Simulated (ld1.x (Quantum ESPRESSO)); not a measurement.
# Configuration tests for cerium (TM)

* Element: cerium
* Generator: ld1.x (Quantum ESPRESSO) 7.5
* Type: norm-conserving Troullier–Martins (Kleinman–Bylander form)
* Functional: BLYP
* Relativity: scalar-relativistic
* Frozen core: [Kr] 4d10 4f1
* Valence charge: 11
* Reference configuration: 5s2 5p6 5d1 6s1.5 6p0 (charge +0.5)
* Partial waves: 5p (bound): rc 2.95 bohr; 5d (bound): rc 3.20 bohr; 5s (bound): rc 2.70 bohr
* Local potential: the s channel
* Core correction: a·sin(br)/r model core, default radius (core density twice the valence density)

Occupied shells without a wave of their own: 6s. They enter only through the test configuration that unscreens the potential, and ld1.x also counts them in the model core charge.

Energies are relative to the spin-unpolarised reference configuration 5s2 5p6 5d1 6s1.5 6p0; without spin polarisation the order of configurations can differ from experiment. Not all tests gave a result: 2 of 7 tests not solved or not reliable. Left out of the table: 5s2 5p6 5d1 6s1 6p0 (solver errors, printed error -817 eV); 5s2 5p6 5d1.5 6s1.5 6p0 (solver errors, printed error -849 eV).

ld1.x takes every shell without a wave as core, so the model core holds the 6s electrons as well and exchange and correlation see them twice. This cancels in the reference configuration, but the file is broken for other ones, and its errors say nothing about a proper core correction.

| valence configuration | charge | ΔE all-electron (eV) | error AE − PS (meV) |
| --- | --- | --- | --- |
| 5s2 5p6 5d1 6s2 6p0 | 0 | -2.378 | +799 |
| 5s2 5p6 5d1 6s0 6p0 | +2 | 14.762 | -4569 |
| 5s2 5p6 5d1 6s0 6p1 | +1 | 6.704 | -4167 |
| 5s2 5p6 5d0 6s2 6p1 | 0 | -0.074 | +908 |
| 5s2 5p6 5d0 6s2 6p0 | +1 | 3.843 | +1271 |

Levels in the configuration 5s2 5p6 5d0 6s2 6p0:

| level | all-electron (eV) | pseudo (eV) |
| --- | --- | --- |
| 5s | -48.463 | -47.385 |
| 5p | -30.885 | -30.061 |
| 6s | -9.287 | -11.395 |

These tests converged, but a pseudo level misses the all-electron one widely, so the file describes the atom poorly there or has found another state: 5s2 5p6 5d1 6s2 6p0: 6s by 1.3 eV; 5s2 5p6 5d1 6s0 6p0: empty 6s by 4.2 eV; 5s2 5p6 5d1 6s0 6p1: 5p by 2.1 eV; 5s2 5p6 5d0 6s2 6p1: 6s by 2.0 eV; 5s2 5p6 5d0 6s2 6p0: 6s by 2.1 eV.

The potential misses its own reference levels by up to 1.9 eV, so it is not fit for use.

Cost: the run behind this needed 3.1 s of wall time on one thread (processor not recorded).
